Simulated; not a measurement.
Excited configurations of Fr: one electron is placed in a higher orbital outside [Rn]. The ground configuration is [Rn] 7s1. Calculated with a radial shooting solver on a logarithmic mesh with Libxc functionals: scalar-relativistic Kohn-Sham, PBE, spin-polarised, spherical densities, finite nucleus; open shells are filled with parallel spins first (spin-orbit coupling, left out, can overturn this in heavy ions); Fermi nuclear charge, rms radius 5.6951 fm. Excitation = E - E(ground); binding = E(ion) - E, where the ion is the core of charge +1; n* = 1/sqrt(2 binding) in atomic units, and the quantum defect is n - n*.

6d: excitation (eV) 1.961; binding (eV) 2.189; quantum defect 3.507; eigenvalue (eV) -0.672
6f: excitation (eV) 3.470; binding (eV) 0.680; quantum defect 1.527; eigenvalue (eV) -0.405
7p: excitation (eV) 1.623; binding (eV) 2.527; quantum defect 4.680; eigenvalue (eV) -1.407
7d: excitation (eV) 2.815; binding (eV) 1.335; quantum defect 3.808; eigenvalue (eV) -0.739

The Delta-SCF ionisation energy is 4.150 eV (NIST Atomic Spectra Database: 4.073 eV, measured). Self-interaction in the functional shifts the binding energies and quantum defects, so they are the method's values and not measured ones.

Run times: 6 timed runs behind this took 0.26 to 0.68 s of wall time each (median 0.32 s), on one thread (processor not recorded).
